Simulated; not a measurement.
Values are calculated unless marked as measured or tabulated.
Species: Ca3+. Configuration: [Ne] 3p5 3d2 (not the ground configuration).

Level of theory: Dirac Kohn-Sham, HCTH/407, spin-unpolarised, spherical densities, point nucleus; open shells are shared between the two j in proportion to 2j + 1 (a radial shooting solver on a logarithmic mesh with Libxc functionals).

Energy parts (eV):
| part | energy |
|---|---|
| total | -18354.409 |
| kinetic | 18492.708 |
| electron-nucleus | -42983.752 |
| Hartree | 7089.989 |
| exchange-correlation | -953.354 |

Orbitals (lengths in bohr, moments of r in powers of bohr):
orbital     occ.  eigenvalue (eV)      <r>      <r^4>     <r^2>  small-component weight
1s1/2          2        -3993.887  0.07689  0.0001628  0.007951                5.10e-03
2s1/2          2        -458.1336   0.3628    0.04304    0.1559                8.63e-04
2p1/2          2        -381.9288   0.3242    0.03515    0.1300                8.43e-04
2p3/2          4        -378.2020   0.3267    0.03609    0.1319                8.35e-04
3p1/2    1.66667         -63.5859    1.179      4.348     1.618                1.57e-04
3p3/2    3.33333         -63.1445    1.185      4.435     1.634                1.56e-04
3d3/2        0.8         -33.9384    1.382      10.71     2.324                1.02e-04
3d5/2        1.2         -33.9001    1.384      10.76     2.329                1.02e-04

The highest occupied level is 3d5/2 at -33.900 eV. Summed over all electrons, <r^2> = 13.91 bohr^2, which gives a Langevin (diamagnetic) susceptibility term of -11 x 10^-6 cm^3/mol.

Run on one thread of a shared host, so times are rough (Arm Neoverse V2): 0.07 s of CPU time, 0.07 s wall, 14 iterations on 2476 mesh points.
